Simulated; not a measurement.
Two structures of C₂H₈BFO, closed shell, reached by relaxing down either side of one saddle point (PBE0-D4/def2-TZVP). Energies are electronic, without zero-point energy. Basis: def2-TZVPP and def2-QZVPP; cores frozen in the correlated methods. Extrapolation: Hartree–Fock as exp(−7.88 √X), correlation as X^−2.97. First:

```
13
angstrom
B -0.2675 0.2918 -0.1005
F -1.0663 0.9703 -0.9979
C 1.0478 1.0563 0.3389
C -1.0406 -0.6660 0.8957
H 0.8426 -0.4358 -2.0102
O 0.4475 -0.9654 -1.3075
H 1.5480 1.5622 -0.4942
H 1.7723 0.4046 0.8330
H 0.7795 1.8392 1.0566
H -1.5217 -0.0583 1.6697
H -0.3791 -1.3694 1.4071
H -1.8414 -1.2339 0.4096
H -0.3212 -1.3957 -1.7002
```

Second:

B1  (-0.113, -0.149, 0.142)
F2  (0.502, 1.077, -3.148)
C3  (0.871, 1.025, 0.447)
C4  (-0.691, -1.105, 1.243)
H5  (0.131, 0.561, -2.454)
O6  (-0.472, -0.325, -1.176)
H7  (1.383, 1.405, -0.439)
H8  (1.612, 0.751, 1.203)
H9  (0.299, 1.857, 0.877)
H10  (-0.991, -0.551, 2.137)
H11  (0.103, -1.788, 1.572)
H12  (-1.536, -1.720, 0.920)
H13  (-1.098, -1.038, -1.325)
(Å)

Question: Which bonds change from the first to the second?

Answer: C₂H₆BF ([CH3][B]([CH3])[F]) + H₂O → C₂H₇BO ([CH3][B]([CH3])[OH]) + HF; bonds formed: B1–O6, F2–H5; bonds broken: B1–F2, H5–O6.

Question: Give the saddle point's structure and its height above each. (Judge from chemistry; the value comes from the calculation.)

Answer: By the calculation: 0.908 eV above the first and 1.009 eV above the second (CCSD(T) at an estimated basis limit (MP2 extrapolated from triple and quadruple zeta, plus CCSD(T) − MP2 in triple zeta)).
B1  (0.025, 0.032, -0.142)
F2  (-0.875, 0.888, -1.332)
C3  (1.116, 1.026, 0.392)
C4  (-1.003, -0.701, 0.798)
H5  (-0.271, 0.059, -1.802)
O6  (0.504, -0.791, -1.336)
H7  (1.696, 1.483, -0.413)
H8  (1.819, 0.494, 1.042)
H9  (0.670, 1.826, 0.988)
H10  (-1.515, 0.009, 1.452)
H11  (-0.482, -1.409, 1.452)
H12  (-1.774, -1.255, 0.252)
H13  (0.090, -1.660, -1.351)
(Å)

T1 diagnostic: at most 0.012.

The step is the kind of ligand exchange by which a precursor binds to a hydroxyl group, or is hydrolysed, in atomic layer deposition of oxides.

Labels in which every atom is bracketed show which atoms are joined, not bond orders.

For scale, one of the runs: CCSD(T)/def2-TZVPP, 267 basis functions, launched by `dft run in.yaml --threads 8 --pin off --events-out ev --progress --plain --max-ram 19148MiB`. Time: 61 s of wall clock on 8 CPU threads of a Oxide Virtual Turin-like; the host was shared. Peak host memory: 7.4 GiB.
